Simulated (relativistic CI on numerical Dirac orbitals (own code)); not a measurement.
**Inner-shell lines of Rf LXXVI**

These numbers are calculated, not measured: Dirac-Coulomb-Breit CI, KLI orbitals optimised for each configuration, model QED (radiative potential, 1s self-energy scaled to tabulated hydrogen-like ionisation energies), valence Slater integrals scaled by 0.85 (own radial code, finite nucleus).

Configurations in the expansion (outside the closed core 1s2 2p6 3s2 3p6 3d10): 2s2 4s, 2s 4s 4p, 2s 4s 5p, 2s 4p2, 2s 4p 5p, 2s2 4p. Levels of other configurations are missing.

The table holds the strongest lines. The upper levels have an inner-shell vacancy. Auger decay, open to those above the ionisation limit, is not computed, and radiative decays to configurations outside the model are missing too. Absolute energies can be off by a few tenths of a per cent, and at this charge the scaling can make term splittings too narrow, so close lines can change order. LS names give the leading component, which can be well under half, for lower levels too. Brackets number the levels in order of energy.

```
   λ (Å)                  Upper               Lower   A (s⁻¹)  gA (s⁻¹)
0.414913   2s 4s 4p 4P°_3/2 [5]   2s2 4s 2S_1/2 [1]  6.41e+14  2.56e+15
0.414842      2s 4p2 4P_1/2 [7]  2s2 4p 2P°_1/2 [2]  1.03e+15  2.06e+15
0.414838     2s 4p2 4P_3/2 [12]  2s2 4p 2P°_3/2 [3]  4.30e+14  1.72e+15
 0.41481     2s 4p2 2P_1/2 [13]  2s2 4p 2P°_3/2 [3]  6.88e+14  1.38e+15
0.414764     2s 4p2 2D_5/2 [14]  2s2 4p 2P°_3/2 [3]  6.82e+14  4.09e+15
0.414716     2s 4p2 2D_3/2 [15]  2s2 4p 2P°_3/2 [3]  2.64e+14  1.06e+15
0.414707   2s 4s 4p 2P°_1/2 [6]   2s2 4s 2S_1/2 [1]  4.03e+14  8.06e+14
0.406161     2s 4p2 2P_1/2 [13]  2s2 4p 2P°_1/2 [2]  5.91e+14  1.18e+15
0.406156   2s 4s 4p 2P°_3/2 [9]   2s2 4s 2S_1/2 [1]  5.83e+14  2.33e+15
0.406071     2s 4p2 2D_3/2 [15]  2s2 4p 2P°_1/2 [2]  5.51e+14  2.20e+15
0.406023     2s 4p2 4P_5/2 [16]  2s2 4p 2P°_3/2 [3]  1.52e+14  9.13e+14
0.405978     2s 4p2 2P_3/2 [17]  2s2 4p 2P°_3/2 [3]  8.79e+14  3.51e+15
0.405931  2s 4s 4p 2P°_1/2 [10]   2s2 4s 2S_1/2 [1]  5.24e+14  1.05e+15
0.405824     2s 4p2 2S_1/2 [18]  2s2 4p 2P°_3/2 [3]  4.43e+14  8.86e+14
 0.38234   2s 4p 5p 4D_3/2 [22]  2s2 4p 2P°_1/2 [2]  2.99e+14  1.20e+15
0.382224  2s 4s 5p 4P°_3/2 [20]   2s2 4s 2S_1/2 [1]  3.06e+14  1.23e+15
 0.38213   2s 4p 5p 2D_5/2 [34]  2s2 4p 2P°_3/2 [3]  3.05e+14  1.83e+15
0.378671   2s 4p 5p 2D_3/2 [32]  2s2 4p 2P°_1/2 [2]  2.48e+14  9.91e+14
0.378632  2s 4s 5p 2P°_3/2 [26]   2s2 4s 2S_1/2 [1]  2.01e+14  8.06e+14
0.378559   2s 4p 5p 2D_5/2 [40]  2s2 4p 2P°_3/2 [3]  2.77e+14  1.66e+15
```

The run behind this took 0.47 s of wall time on one thread (processor not recorded).
